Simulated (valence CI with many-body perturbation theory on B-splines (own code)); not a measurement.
# Energy levels of Bh⁵⁶⁺

Method: relativistic CI+MBPT: five valence electrons over a frozen Dirac-Fock core [Kr] 4d10, a basis of 7 s, 7 p, 7 d, 7 f, 4 g, 2 h functions for each j, with the one-electron correlation potential Σ1 (screened to all orders), the two-electron term Σ2, the three-electron term Σ3, Breit, model QED; selected single and double excitations, second order for the rest, scaled by the run's own slope (own B-spline code, finite nucleus).

No measured spectrum was set against this ion. As an estimate, large intervals hold to a few tenths of a per cent, small ones and those within an open d or f shell to about a per cent. Among the levels kept, up to 940 cm⁻¹ of a level comes from second order outside the variational space, and about a tenth of that is noise between levels of different J, which matters for small intervals. Only levels of the ground parity were solved; by the run's estimate the other parity begins above the list, which can be wrong where configurations are misplaced. The start configuration was taken from a lighter ion of the sequence.

Levels 91 to 135 of 193, with energies above the lowest level, (4f5/2^5) J=5/2. "Leading %" is the weight of the configuration and term that name the level; weights of strongly mixed levels are sums over their largest components and can fall short. In the jj column 3d3/2^4 stands for four electrons in 3d with j = 3/2. Lifetimes count E1, E2, E3, M1 and M2 decay at the calculated energies, and are blank where another channel may lead or the interval is too uncertain; long ones can be off by a factor of two.

| No. | Configuration | Term | J | E (eV) | Leading % | Second component | Lifetime | g | Leading jj |
| --- | --- | --- | --- | --- | --- | --- | --- | --- | --- |
| 91 | 4f5 | 2O° | 23/2 | 106.19 | 100 |  | 8.73 μs | 1.034 | 4f5/2^2 4f7/2^3 (100 %) |
| 92 | 4f5 | 2H° | 11/2 | 106.27 | 38 | 24 % 4f5 4I° | 2.06 μs | 1.033 | 4f5/2^2 4f7/2^3 (96 %) |
| 93 | 4f5 | 2D° | 3/2 | 106.53 | 28 | 27 % 4f5 6P° | 1.23 μs | 1.428 | 4f5/2^2 4f7/2^3 (95 %) |
| 94 | 4f5 | 4F° | 5/2 | 106.79 | 25 | 17 % 4f5 4G° | 1.51 μs | 1.082 | 4f5/2^2 4f7/2^3 (94 %) |
| 95 | 4f5 | 2L° | 15/2 | 106.85 | 41 | 38 % 4f5 4I° | 1.95 μs | 1.047 | 4f5/2^2 4f7/2^3 (98 %) |
| 96 | 4f5 | 4F° | 9/2 | 107.91 | 28 | 28 % 4f5 2H° | 2.26 μs | 1.069 | 4f5/2^2 4f7/2^3 (92 %) |
| 97 | 4f5 | 4I° | 13/2 | 108.40 | 52 | 22 % 4f5 2I° |  | 1.072 | 4f5/2^2 4f7/2^3 (96 %) |
| 98 | 4f5 | 2D° | 3/2 | 108.56 | 37 | 23 % 4f5 4F° |  | 0.946 | 4f5/2^3 4f7/2^2 (68 %) |
| 99 | 4f5 | 4G° | 5/2 | 108.66 | 24 | 21 % 4f5 2D° | 1.69 μs | 1.029 | 4f5/2^2 4f7/2^3 (77 %) |
| 100 | 4f5 | 2F° | 7/2 | 108.88 | 39 | 20 % 4f5 4G° | 2.43 μs | 1.065 | 4f5/2^2 4f7/2^3 (96 %) |
| 101 | 4f5 | 2L° | 17/2 | 110.26 | 86 | 6 % 4f5 4L° |  | 1.047 | 4f5/2^2 4f7/2^3 (97 %) |
| 102 | 4f5 | 4I° | 9/2 | 110.31 | 35 | 17 % 4f5 4G° | 1.48 μs | 0.972 | 4f5/2^2 4f7/2^3 (89 %) |
| 103 | 4f5 | 2G° | 7/2 | 110.41 | 45 | 20 % 4f5 2F° |  | 1.000 | 4f5/2^2 4f7/2^3 (91 %) |
| 104 | 4f5 | 2H° | 11/2 | 110.46 | 34 | 24 % 4f5 2I° | 1.98 μs | 1.030 | 4f5/2^2 4f7/2^3 (94 %) |
| 105 | 4f5 | 4F° | 3/2 | 110.55 | 31 | 25 % 4f5 2P° | 2.19 μs | 0.969 | 4f5/2^2 4f7/2^3 (92 %) |
| 106 | 4f5 | 4H° | 13/2 | 110.89 | 42 | 26 % 4f5 4K° | 2.54 μs | 1.091 | 4f5/2^2 4f7/2^3 (97 %) |
| 107 | 4f5 | 2F° | 5/2 | 110.94 | 29 | 21 % 4f5 2D° |  | 1.051 | 4f5/2^2 4f7/2^3 (60 %) |
| 108 | 4f5 | 2I° | 11/2 | 111.15 | 45 | 16 % 4f5 2H° | 2.42 μs | 1.016 | 4f5/2^2 4f7/2^3 (97 %) |
| 109 | 4f5 | 2K° | 15/2 | 112.75 | 52 | 29 % 4f5 4K° | 2.67 μs | 1.064 | 4f5/2^2 4f7/2^3 (96 %) |
| 110 | 4f5 | 4G° | 9/2 | 113.16 | 27 | 23 % 4f5 2H° | 2.12 μs | 1.044 | 4f5/2^2 4f7/2^3 (92 %) |
| 111 | 4f5 | 4G° | 7/2 | 114.18 | 33 | 31 % 4f5 4D° | 1.50 μs | 1.180 | 4f5/2^2 4f7/2^3 (95 %) |
| 112 | 4f5 | 2K° | 13/2 | 115.32 | 28 | 25 % 4f5 2I° | 1.60 μs | 1.035 | 4f5/2^2 4f7/2^3 (96 %) |
| 113 | 4f5 | 2F° | 5/2 | 115.37 | 58 | 21 % 4f5 2D° |  | 0.987 | 4f5/2^2 4f7/2^3 (81 %) |
| 114 | 4f5 | 4H° | 7/2 | 115.66 | 27 | 19 % 4f5 6P° | 1.37 μs | 1.131 | 4f5/2^2 4f7/2^3 (92 %) |
| 115 | 4f5 | 2I° | 11/2 | 115.75 | 41 | 22 % 4f5 4H° | 2.52 μs | 1.050 | 4f5/2^2 4f7/2^3 (93 %) |
| 116 | 4f5 | 2M° | 17/2 | 115.96 | 51 | 44 % 4f5 4K° |  | 1.045 | 4f5/2^2 4f7/2^3 (97 %) |
| 117 | 4f5 | 2H° | 9/2 | 116.30 | 50 | 19 % 4f5 4G° |  | 0.996 | 4f5/2^2 4f7/2^3 (91 %) |
| 118 | 4f5 | 2I° | 13/2 | 117.28 | 40 | 36 % 4f5 2K° |  | 1.042 | 4f5/2^2 4f7/2^3 (96 %) |
| 119 | 4f5 | 2P° | 1/2 | 117.62 | 59 | 26 % 4f5 4P° | 2.58 μs | 1.084 | 4f5/2^2 4f7/2^3 (98 %) |
| 120 | 4f5 | 2M° | 19/2 | 118.31 | 94 | 4 % 4f5 2N° |  | 1.040 | 4f5/2^2 4f7/2^3 (98 %) |
| 121 | 4f5 | 2F° | 5/2 | 118.59 | 49 | 12 % 4f5 4G° | 1.84 μs | 1.022 | 4f5/2^2 4f7/2^3 (82 %) |
| 122 | 4f5 | 2K° | 15/2 | 118.89 | 72 | 22 % 4f5 4K° |  | 1.063 | 4f5/2^2 4f7/2^3 (95 %) |
| 123 | 4f5 | 4H° | 11/2 | 120.27 | 38 | 34 % 4f5 2H° |  | 1.067 | 4f5/2^2 4f7/2^3 (96 %) |
| 124 | 4f5 | 4F° | 9/2 | 120.42 | 37 | 29 % 4f5 4H° | 1.69 μs | 1.117 | 4f5/2^2 4f7/2^3 (97 %) |
| 125 | 4f5 | 4F° | 3/2 | 120.43 | 50 | 32 % 4f5 4D° | 1.25 μs | 0.863 | 4f5/2^2 4f7/2^3 (98 %) |
| 126 | 4f5 | 2H° | 9/2 | 121.62 | 39 | 24 % 4f5 4F° | 2.27 μs | 1.049 | 4f5/2^2 4f7/2^3 (88 %) |
| 127 | 4f5 | 2P° | 1/2 | 122.51 | 44 | 41 % 4f5 4D° | 1.62 μs | 0.665 | 4f5/2^2 4f7/2^3 (88 %) |
| 128 | 4f5 | 2D° | 3/2 | 123.46 | 58 | 13 % 4f5 2P° | 2.10 μs | 1.029 | 4f5/2^2 4f7/2^3 (83 %) |
| 129 | 4f5 | 2F° | 7/2 | 123.63 | 44 | 37 % 4f5 2G° |  | 1.031 | 4f5/2^2 4f7/2^3 (89 %) |
| 130 | 4f5 | 4I° | 11/2 | 123.85 | 49 | 24 % 4f5 2H° | 1.69 μs | 1.010 | 4f5/2^2 4f7/2^3 (95 %) |
| 131 | 4f5 | 4D° | 5/2 | 124.18 | 32 | 22 % 4f5 4F° | 1.22 μs | 1.147 | 4f5/2^2 4f7/2^3 (87 %) |
| 132 | 4f5 | 4I° | 15/2 | 124.57 | 45 | 43 % 4f5 2L° | 1.67 μs | 1.074 | 4f5/2^2 4f7/2^3 (87 %) |
| 133 | 4f5 | 2K° | 13/2 | 124.79 | 44 | 42 % 4f5 2I° |  | 1.018 | 4f5/2^2 4f7/2^3 (96 %) |
| 134 | 4f5 | 2G° | 7/2 | 126.42 | 42 | 19 % 4f5 4F° | 2.33 μs | 0.983 | 4f5/2^2 4f7/2^3 (97 %) |
| 135 | 4f5 | 2H° | 9/2 | 127.05 | 43 | 22 % 4f5 4F° | 2.07 μs | 1.039 | 4f5/2^2 4f7/2^3 (96 %) |

Where two levels of one J and parity lie close, their mixing, g and order are uncertain.

The calculation behind this took 6.1 min of wall time on one thread of Intel Xeon at 2.3 GHz. The host was shared with other jobs, which can slow a run.
